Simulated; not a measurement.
Polarisabilities and homonuclear dispersion coefficients (atomic units). Level of theory: scalar-relativistic Kohn-Sham, LB94 model potential, spin-polarised, spherical densities, finite nucleus; open shells are filled with parallel spins first (spin-orbit coupling, left out, can overturn this in heavy ions); Fermi nuclear charge, rms radius of each element as measured or else 0.836 A^(1/3) + 0.57 fm (a radial shooting solver on a logarithmic mesh with Libxc functionals). Response by self-consistent Sternheimer equations with the Hartree and adiabatic LDA kernel, the relativistic mass of each level held fixed and spin-orbit coupling left out. For heavy and open-shell atoms this level of theory can miss by tens of per cent. "Uncoupled" leaves out the induced potential. Quadrupole and octupole values are given only where no p, d or f shell is open.

| species | configuration | alpha1 (bohr^3) | alpha1, uncoupled | alpha2 (bohr^5) | alpha3 (bohr^7) | C6 | C8 | recommended alpha1 |
|---|---|---|---|---|---|---|---|---|
| Rn | [Rn] | 32.80 | 55.84 | 260.7 | 4476 | 396.7 | 16470 | 35 +/- 2 |
| Rn+ | [Hg] 6p5 | 21.44 | 35.64 | - | - | 215.7 | - | - |
| Rn2+ | [Hg] 6p4 | 15.00 | 24.54 | - | - | 127.2 | - | - |
| Rn3+ | [Hg] 6p3 | 11.00 | 17.89 | - | - | 79.59 | - | - |
| Rn4+ | [Hg] 6p2 | 7.973 | 13.28 | - | - | 49.13 | - | - |
| Rn5+ | [Hg] 6p1 | 5.851 | 10.12 | - | - | 30.91 | - | - |
| Rn6+ | [Hg] | 4.381 | 7.936 | 7.121 | 29.21 | 20.00 | 191.9 | - |

Recommended values: Schwerdtfeger and Nagle, table of static dipole polarisabilities (2023 update), measured or computed.

Time and hardware: 7 timed runs behind this took 1.5 to 4.3 s of wall time each (median 1.6 s), on one thread (processor not recorded).
